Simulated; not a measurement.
Program: an electronic-structure code.

The input (input.yaml):

```yaml
crystal:
  periodic: [false, false, false]
  atoms:
    - { symbol: B, position_ang: [-0.034756, 0.783871, -0.042406] }
    - { symbol: Cl, position_ang: [-0.142519, 1.207039, 1.662847] }
    - { symbol: Cl, position_ang: [1.536229, 0.709058, -0.833145] }
    - { symbol: Cl, position_ang: [-1.498183, 0.438765, -0.95786] }
    - { symbol: P, position_ang: [0.312527, -3.572167, 1.037232] }
    - { symbol: H, position_ang: [-0.681725, -3.057055, 0.128675] }
    - { symbol: H, position_ang: [1.366211, -2.814408, 0.408813] }
    - { symbol: H, position_ang: [0.057416, -2.531402, 2.002242] }
basis:
  gaussian: { orbitals: def2-SVP }
hamiltonian:
  xc: revpbe
neb:
  order_check: false
  images: 7
  f_tol: 0.05
  max_iterations: 8
  final_atoms:
    - { symbol: B, position_ang: [-0.034756, 0.783871, -0.042406] }
    - { symbol: Cl, position_ang: [-0.142519, 1.207039, 1.662847] }
    - { symbol: Cl, position_ang: [1.536229, 0.709058, -0.833145] }
    - { symbol: Cl, position_ang: [-1.498183, 0.438765, -0.95786] }
    - { symbol: P, position_ang: [0.312527, -3.572167, 1.037232] }
    - { symbol: H, position_ang: [-0.681725, -3.057055, 0.128675] }
    - { symbol: H, position_ang: [1.366211, -2.814408, 0.408813] }
    - { symbol: H, position_ang: [0.057416, -2.531402, 2.002242] }
  initial_path: idpp
```

Command:

```bash
$ dft run input.yaml --threads 2 --pin off --max-ram 3072MiB --backend cpu --events-out ev --progress --plain --runs-dir out
```

**Question.** What does the program answer?

**Answer.** The program refused the input.

```
Error: invalid value for `neb.final_atoms`: is identical to crystal.atoms — the two endpoints must differ for a path to exist
```

Run time: the revPBE/def2-SVP path search behind this (8 atoms in its input) lasted 0.02 s of wall time on 2 threads of Intel Xeon 6975P-C (Granite Rapids). The host was shared, and the program was a development build.
